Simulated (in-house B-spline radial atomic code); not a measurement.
The outermost shell (largest non-relativistic mean radius) with and without relativity; Dirac values are averaged over j. Computed with a B-spline radial code for spherical atoms: non-relativistic Hartree-Fock and Dirac-Hartree-Fock, averages of the configuration (point nuclei without relativity, finite nuclei with it).

| ion | configuration | outermost shell | radius non-relativistic (bohr) | radius Dirac (bohr) | radius change (%) | level non-relativistic (eV) | level Dirac (eV) | spin-orbit splitting (eV) |
| --- | --- | --- | --- | --- | --- | --- | --- | --- |
| Ac3+ | [Xe] 4f14 5d10 6s2 6p6 | 6p | 1.9921 | 1.9205 | -3.5924 | -45.547 | -46.936 | 7.7046 |
| Th3+ | [Rn] 5f1 | 6p | 1.9475 | 1.8671 | -4.1311 | -46.784 | -48.747 | 8.4648 |
| Pa3+ | [Rn] 5f2 | 6p | 1.9079 | 1.8206 | -4.5747 | -47.898 | -50.343 | 9.2279 |
| U3+ | [Rn] 5f3 | ? | ? | ? | ? | ? | ? | ? |
| Np3+ | [Rn] 5f4 | ? | ? | ? | ? | ? | ? | ? |
| Pu3+ | [Rn] 5f5 | 6p | 1.809 | 1.7065 | -5.6665 | -50.763 | -54.447 | 11.626 |

(1) Fill in the row of U3+.

(2) Fill in the row of Np3+.

(3) Which member changes most?

Answers

(1) outermost shell: 6p; radius non-relativistic (bohr): 1.872; radius Dirac (bohr): 1.779; radius change (%): -4.9665; level non-relativistic (eV): -48.921; level Dirac (eV): -51.801; spin-orbit splitting (eV): 10.004.

(2) outermost shell: 6p; radius non-relativistic (bohr): 1.8392; radius Dirac (bohr): 1.7413; radius change (%): -5.3266; level non-relativistic (eV): -49.872; level Dirac (eV): -53.16; spin-orbit splitting (eV): 10.803.

(3) Plutonium (Pu3+): its 6p shell contracts by 5.7 %.

Run times: 12 timed runs behind this needed 0.1 to 2.4 s of wall time each (median 0.74 s), on one thread (processor not recorded).
